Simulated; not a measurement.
Consider the redistribution: `Cl[SiH2]C[SiH2]Cl` + `[SiH3]SS` → `SS[SiH2]Cl` + `[SiH3]C[SiH2]Cl`.

Gas-phase electronic energies from the program, PBE0-D4/def2-TZVP geometries. CBS: MP2 limit from def2 TZ/QZ plus the TZ coupled-cluster correction, frozen cores. DFT in def2-TZVPP. One conformer a species, not always the lowest.

(1) Is it downhill or uphill in electronic energy at CCSD(T)/CBS, and by how much? (Estimate.)

(2) What do these levels give: BLYP-D4, ωB97X-V, PBE-QIDH, revPBE, r2SCAN, PBE0, CAM-B3LYP, LC-ωPBE, MP2/def2-SVP, CCSD(T)/def2-SVP, SCS-MP2/def2-TZVPP, SCS-MP2/def2-QZVPP? (Best estimate.)

Largest T1 diagnostic among the species: 0.012.

## Answers

(1) Computed: Nearly level: ΔE = -0.01 eV.

(2) The calculation gave: BLYP-D4 -0.03, ωB97X-V 0.00, PBE-QIDH 0.00, revPBE 0.00, r2SCAN -0.01, PBE0 0.00, CAM-B3LYP 0.01, LC-ωPBE 0.01, MP2/def2-SVP -0.02, CCSD(T)/def2-SVP -0.02, SCS-MP2/def2-TZVPP 0.00, SCS-MP2/def2-QZVPP 0.00 eV.

Leaving LDA and LC-ωPBE aside and taking each functional with its dispersion term where it has one, the values, not all of them listed here, spread over 0.04 eV, from revPBE-D4 to B2PLYP. In def2-TZVPP, CCSD(T) changes the Hartree–Fock value by −0.04 eV (the triples alone add −0.01 eV) and MP2 changes it by −0.05 eV.

Wall-clock times of runs on species here (7 to 11 atoms): LC-wPBE/def2-TZVPP single point (3 runs), 1.9 to 10 s each on 2 threads; PBE0-D4/def2-TZVP vibrational analysis (4 runs), 69 s to 3.5 min each on 2 to 4 threads, plus one NVIDIA H100 GPU for one of the runs. They ran on Arm Neoverse V1 or Intel Xeon 6975P-C (where recorded). Some hosts and some GPUs were shared with other jobs. The program was a development build.
